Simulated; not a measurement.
Input (PBE0/def2-TZVP):

Input:
```yaml
crystal:
  periodic: [false, false, false]
  atoms:
    - {symbol: O, position_ang: [-0.72576827, -1.24571506, -0.07855872]}
    - {symbol: S, position_ang: [-0.02068496, 0.02563040, 0.22553294]}
    - {symbol: O, position_ang: [-0.67627828, 1.22533825, -0.35483931]}
    - {symbol: O, position_ang: [1.44341647, -0.03088397, -0.01766786]}
basis:
  gaussian:
    orbitals: def2-TZVP
hamiltonian:
  xc: {name: PBE0}
total_charge: -1
magnetization: {spin_polarized: true, initial_magnetization: 1}
```

End of the output:

```
WARN dft: RAYON_NUM_THREADS=1 ignored (pool sized by the plan → 1); use --threads N
Functional definition: PBE0
integrals: 0.04 GiB planned
724 factors; their error is unknown
mean field: 0.55 GiB planned
mean field evaluation 1: about -16965.1434 eV, gradient 3.8e1 eV
mean field evaluation 2: about -16954.7633 eV, gradient 7.0e1 eV
mean field evaluation 4: about -16970.1319 eV, gradient 1.0e0 eV
mean field evaluation 8: about -16970.1787 eV, gradient 1.5e-1 eV
mean field evaluation 16: about -16970.1788 eV, gradient 2.6e-5 eV
mean field -16970.17880151 eV, -623.6425681552 hartree, gradient 2.6e-5 eV, S^2 0.754813; 0 other end points of the search recorded, 0 dependent functions left out
reference -16970.17881932 eV, -623.6425688097 hartree; 21, 20 occupied and 109, 110 virtual orbitals, 724 factors
Total energy: -16970.17881932 eV, -623.6425688097 hartree
```
